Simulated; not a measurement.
Input (wB97M-V/def2-TZVPD):

Input:
```yaml
crystal:
  periodic: [false, false, false]
  atoms:
    - {symbol: Si, position_ang: [-0.39944634, 0.20754497, 0.70030370]}
    - {symbol: F, position_ang: [-1.58505953, -0.57367170, -0.17303181]}
    - {symbol: F, position_ang: [-0.41851597, 1.63403646, -0.16193260]}
    - {symbol: Cl, position_ang: [1.38967225, -0.73228897, -0.39938659]}
basis:
  gaussian:
    orbitals: def2-TZVPD
hamiltonian:
  xc: {name: wB97M-V}
total_charge: -1
output: {forces: true}
```

Output:

```
Functional definition: wB97M-V
integrals: 0.12 GiB planned
958 factors; their error is unknown
integrals: 0.16 GiB planned
227 factors; integrals over basis functions are off by at most 4.1e-5 eV
mean field: 0.95 GiB planned
mean field evaluation 1: about -25840.4105 eV, gradient 1.6e1 eV
mean field evaluation 2: about -25840.8882 eV, gradient 1.0e1 eV
mean field evaluation 4: about -25841.0907 eV, gradient 9.7e-1 eV
mean field evaluation 8: about -25841.1247 eV, gradient 9.4e-2 eV
mean field evaluation 16: about -25841.1247 eV, gradient 5.5e-5 eV
mean field -25841.12470847 eV, -949.6438172930 hartree, gradient 3.0e-5 eV, S^2 0.000000; 0 other end points of the search recorded, 0 dependent functions left out
the calculation of the forces begins
reference -25841.12476487 eV, -949.6438193654 hartree; 25, 25 occupied and 144, 144 virtual orbitals, 958 factors
Total energy: -25841.12476487 eV, -949.6438193654 hartree
Atom 0 at    -0.399446     0.207545     0.700304 Å, force     0.029735    -0.014787    -0.184029 eV/Å
Atom 1 at    -1.585060    -0.573672    -0.173032 Å, force     0.126062     0.056187     0.055191 eV/Å
Atom 2 at    -0.418516     1.634036    -0.161933 Å, force     0.024388    -0.136234     0.054224 eV/Å
Atom 3 at     1.389672    -0.732289    -0.399387 Å, force    -0.180185     0.094834     0.074613 eV/Å
Dipole moment:    -0.099943     0.052980    -0.033917 e Å
```
